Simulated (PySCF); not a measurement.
Spectrum to structure. Method used: TDDFT CAM-B3LYP/def2-SVPD, vertical, gas phase, core orbitals frozen in the response in PySCF 2.14.0, density-fitted response routines. Geometries: GFN2-xTB, one conformer each.

```tsv
state	E (eV)	λ (nm)	f
S1	5.55	223.3	0.0003
S2	5.87	211.2	0.0026
S3	5.95	208.5	0.0007
S4	7.10	174.6	0.0037
S5	7.38	168.0	0.021
S6	7.61	163.0	0.0016
S7	7.72	160.7	0.105
S8	7.87	157.5	0.984
```

Triplets computed (Tamm–Dancoff): 4.68, 5.07, 5.11 eV.

**Question.** Which candidate is it?
A. `[SiH3]C#C[SiH2]O[SiH3]`
B. `CO/C=P/C(C)=O`
C. `CC1=NN=C(C)O1`

**Answer.** A. Its S1 lies at 5.55 eV; the nearest of the others has S1 at 5.99 eV. S1 is HOMO→LUMO (72%), HOMO-1→LUMO+1 (9%). Löwdin shares by element: HOMO carbon 67%, silicon 14% or more (atoms not listed hold the other 19%); LUMO carbon 41%, silicon 28% or more (atoms not listed hold the other 31%). At the same level the other candidates give, for their lowest levels:
- `Cc1nnc(C)o1`: 5.99 eV (f 0.000); 6.70 eV (f 0.280); 7.03 eV (f 0.015); 7.20 eV (f 0.000); 7.61 eV (f 0.000); T1 4.61 eV; HOMO -8.94, LUMO 0.94 eV
- `CO/C=P/C(C)=O`: 3.37 eV (f 0.001); 4.32 eV (f 0.240); 5.06 eV (f 0.005); 5.58 eV (f 0.000); 5.92 eV (f 0.008); T1 2.31 eV; HOMO -7.85, LUMO -0.78 eV

The values belong to the conformer `[SiH3:1][C:2]#[C:3][SiH2:4][O:5][SiH3:6]`: C3–Si4–O5–Si6 -25°.

Timing: 3 timed runs behind this (TDDFT CAM-B3LYP/def2-SVPD; inputs of 13 to 14 atoms) took 28 s to 1.8 min of wall time each, on one thread (processor not recorded).
